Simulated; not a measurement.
Results of a calculation; reference values are marked as such.
Ag+, configuration [Kr] 4d9 4f1 (not the ground configuration).

Level of theory: Dirac Kohn-Sham, BLYP, spin-unpolarised, spherical densities, point nucleus; open shells fill j = l - 1/2 first (a radial shooting solver on a logarithmic mesh with Libxc functionals).

Energy parts (eV):
| part | energy |
|---|---|
| total | -144679.139 |
| kinetic | 151423.849 |
| electron-nucleus | -350010.577 |
| Hartree | 57973.319 |
| exchange-correlation | -4065.730 |

Orbitals (lengths in bohr, moments of r in powers of bohr):
[
 {"orbital": "1s1/2", "occ.": "2", "eigenvalue (eV)": "-25339.06", "<r>": "0.03111", "<r^2>": "0.001308", "small-component weight": "2.96e-02"},
 {"orbital": "2s1/2", "occ.": "2", "eigenvalue (eV)": "-3746.251", "<r>": "0.1345", "<r^2>": "0.02140", "small-component weight": "6.21e-03"},
 {"orbital": "2p1/2", "occ.": "2", "eigenvalue (eV)": "-3483.027", "<r>": "0.1141", "<r^2>": "0.01599", "small-component weight": "6.22e-03"},
 {"orbital": "2p3/2", "occ.": "4", "eigenvalue (eV)": "-3307.605", "<r>": "0.1192", "<r^2>": "0.01732", "small-component weight": "5.97e-03"},
 {"orbital": "3s1/2", "occ.": "2", "eigenvalue (eV)": "-702.2118", "<r>": "0.3684", "<r^2>": "0.1554", "small-component weight": "1.75e-03"},
 {"orbital": "3p1/2", "occ.": "2", "eigenvalue (eV)": "-597.5179", "<r>": "0.3601", "<r^2>": "0.1508", "small-component weight": "1.69e-03"},
 {"orbital": "3p3/2", "occ.": "4", "eigenvalue (eV)": "-566.5651", "<r>": "0.3710", "<r^2>": "0.1599", "small-component weight": "1.62e-03"},
 {"orbital": "3d3/2", "occ.": "4", "eigenvalue (eV)": "-381.1299", "<r>": "0.3438", "<r^2>": "0.1409", "small-component weight": "1.51e-03"},
 {"orbital": "3d5/2", "occ.": "6", "eigenvalue (eV)": "-374.8955", "<r>": "0.3473", "<r^2>": "0.1437", "small-component weight": "1.49e-03"},
 {"orbital": "4s1/2", "occ.": "2", "eigenvalue (eV)": "-113.8910", "<r>": "0.9091", "<r^2>": "0.9368", "small-component weight": "4.45e-04"},
 {"orbital": "4p1/2", "occ.": "2", "eigenvalue (eV)": "-80.8349", "<r>": "0.9738", "<r^2>": "1.086", "small-component weight": "3.88e-04"},
 {"orbital": "4p3/2", "occ.": "4", "eigenvalue (eV)": "-75.6698", "<r>": "1.005", "<r^2>": "1.156", "small-component weight": "3.68e-04"},
 {"orbital": "4d3/2", "occ.": "4", "eigenvalue (eV)": "-25.6256", "<r>": "1.305", "<r^2>": "2.043", "small-component weight": "2.27e-04"},
 {"orbital": "4d5/2", "occ.": "5", "eigenvalue (eV)": "-25.0083", "<r>": "1.322", "<r^2>": "2.098", "small-component weight": "2.22e-04"},
 {"orbital": "5s1/2", "occ.": "0", "eigenvalue (eV)": "-17.5373", "<r>": "2.543", "<r^2>": "7.286", "small-component weight": "6.27e-05"},
 {"orbital": "5p1/2", "occ.": "0", "eigenvalue (eV)": "-11.4689", "<r>": "3.054", "<r^2>": "10.60", "small-component weight": "4.37e-05"},
 {"orbital": "5p3/2", "occ.": "0", "eigenvalue (eV)": "-11.0303", "<r>": "3.142", "<r^2>": "11.22", "small-component weight": "4.17e-05"},
 {"orbital": "5d3/2", "occ.": "0", "eigenvalue (eV)": "-4.5984", "<r>": "5.736", "<r^2>": "37.58", "small-component weight": "1.44e-05"},
 {"orbital": "5d5/2", "occ.": "0", "eigenvalue (eV)": "-4.5713", "<r>": "5.781", "<r^2>": "38.13", "small-component weight": "1.42e-05"},
 {"orbital": "4f5/2", "occ.": "1", "eigenvalue (eV)": "-2.3477", "<r>": "8.693", "<r^2>": "84.10", "small-component weight": "3.68e-06"},
 {"orbital": "4f7/2", "occ.": "0", "eigenvalue (eV)": "-2.3476", "<r>": "8.693", "<r^2>": "84.10", "small-component weight": "3.68e-06"}
]

The highest occupied level is 4f5/2 at -2.348 eV. The configuration is held as typed, so some empty levels lie below it. The density falls to 0.001 e/bohr^3 at r = 3.38 bohr. Summed over all electrons, <r^2> = 114.3 bohr^2, which gives a Langevin (diamagnetic) susceptibility term of -90.5 x 10^-6 cm^3/mol.

The run behind this took 0.25 s of wall time on one thread (processor not recorded).
